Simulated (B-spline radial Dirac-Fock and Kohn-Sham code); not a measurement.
These are calculated numbers from a radial atomic solver; the model is relaxed Dirac-Fock hole states (ΔSCF) with Breit and QED corrections and a finite nucleus. Free atoms and ions in their tabulated ground configurations, energies from the vacuum level.

**Question.** Order these levels by binding energy, lowest first.
A. Se²⁺ 3d5/2
B. Tb³⁺ 5p1/2
C. Zr 4s
D. No 6s
E. I²⁺ 4d5/2
F. Cd²⁺ 4p3/2

**Answer.** B (61.63 eV), C (65.05 eV), D (72.35 eV), E (78.65 eV), A (86.72 eV), F (98.28 eV).
